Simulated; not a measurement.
Reactions of `CC(C)[O][Sn][SH]`.

Isolated molecules relaxed with PBE0-D4/def2-TZVP; ΔE leaves out vibrations. CCSD(T)/CBS is the MP2 limit (def2-TZVPP, def2-QZVPP) plus CCSD(T) − MP2 in def2-TZVPP, frozen cores. This one scheme is used for every species, atoms too. Functionals use def2-TZVPP. B3LYP here is the variant with VWN-RPA as its local correlation; programs differ in this. No spin–orbit coupling; open shells (•) take unrestricted orbitals. Spin–orbit coupling would lower the free atoms: a little for C, O, S; strongly for Sn. Elements past krypton have def2 core potentials. Bonds to Cd, Sn, Zr are less sure, by a few kJ/mol each and by 10 to 20 or more in all where they break to atoms, as the def2 sets lack core-valence functions. Each species was taken in one conformer, which may not be the lowest.

| reaction | CCSD(T)/CBS(def2) (kJ/mol) |
| --- | --- |
| `CC(C)[O][Sn][SH]` + `CC(C)(C)C` → `CC(C)CC(C)(C)C` + `[OH][Sn][SH]` | -14 |
| `CC(C)[O][Sn][SH]` + H₂O → `CC(C)[O][Sn][OH]` + H₂S | 39 |
| `CC(C)[O][Sn][SH]` + H–F → `CC(C)[O][Sn][F]` + H₂S | -12 |
| `CC(C)[O][Sn][SH]` → `[OH][Sn][SH]` + `C=CC` | 73 |
| `CC(C)[O][Sn][SH]` + `C[O][Zr]([NH2])([Cl])[O]C` → `C[O][Zr]([Cl])([NH]C(C)C)[O]C` + `[OH][Sn][SH]` | -12 |
| `CC(C)[O][Sn][SH]` → 3 C• + 8 H• + O• + S• + Sn• | 5210 |
| `CC(C)[O][Sn][SH]` + HCl → `CC(C)[O][Sn][Cl]` + H₂S | ? |
| `CC(C)[O][Sn][SH]` + `F[Si]Cl` → `[SH][Sn][Cl]` + `CC(C)O[Si]F` | ? |
| `CC(C)[O][Sn][SH]` + `[OH][Cd][OH]` → `[OH][Sn][SH]` + `CC(C)[O][Cd][OH]` | ? |

Fill in the missing values. (Estimate.)

The program gave: `CC(C)[O][Sn][SH]` + HCl → `CC(C)[O][Sn][Cl]` + H₂S: -40.1 kJ/mol; `CC(C)[O][Sn][SH]` + `F[Si]Cl` → `[SH][Sn][Cl]` + `CC(C)O[Si]F`: -87.3 kJ/mol; `CC(C)[O][Sn][SH]` + `[OH][Cd][OH]` → `[OH][Sn][SH]` + `CC(C)[O][Cd][OH]`: +9.0 kJ/mol.

Largest T1 diagnostic: 0.017, for `[OH][Cd][OH]`.

Wall-clock times of runs on species here (2 to 26 atoms): CCSD(T)/def2-QZVPP single point (5 runs), 0.75 to 8 s each on 2 threads, plus one NVIDIA H100 GPU for one of the runs; PBE0-D4/def2-TZVP relaxation (19 runs), 0.6 s to 3.8 min each on 2 to 6 threads, plus one NVIDIA H100 GPU for 9 of the runs. They ran on various AMD EPYC, Arm Neoverse and Intel Xeon processors (where recorded). Some hosts and some GPUs were shared, so the times are rough. The program was a development build.
